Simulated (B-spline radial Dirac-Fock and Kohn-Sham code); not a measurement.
# Cf⁷⁵⁺: scattering cross sections and density moments

System: Cf⁷⁵⁺ in the configuration 1s2 2s2 2p6 3s2 3p6 3d5.

Level of theory: Dirac-Fock orbitals of the configuration average with a finite nucleus; a radial finite-basis atomic code.

```
Sum of ⟨r⟩                          : 2.061 bohr
Sum of ⟨r²⟩                         : 0.2668 bohr²
Sum of ⟨1/r⟩                        : 660.45 per bohr
Langevin diamagnetic susceptibility : -0.211 × 10⁻⁶ cm³/mol
Lamb shielding (α²/3)Σ⟨1/r⟩         : 11720 ppm
```

Coherent scattering is the Thomson cross section weighted by f₀², without anomalous dispersion; incoherent scattering is Klein-Nishina weighted by S. The Lamb formula is the non-relativistic shielding expression. Electron correlation is left out. A dash stands where the photon energy is too low for the impulse approximation behind that column.

| hν (keV) | coherent (b) | incoherent (b) | incoherent per electron (b) |
| --- | --- | --- | --- |
| 2 | 351.1 | – | – |
| 8.0478 | 339.6 | – | – |
| 17.4793 | 299.8 | – | – |
| 20 | 286.4 | – | – |
| 30 | 230.7 | – | – |
| 50 | 142.6 | – | – |
| 100 | 58.99 | 6.255 | 0.272 |
| 1000 | 1.163 | 4.645 | 0.202 |

Incoherent scattering overtakes coherent scattering between 100 and 1000 keV.

Values without a named source are computed, but for edge energies of neutral atoms, which are taken from tables.
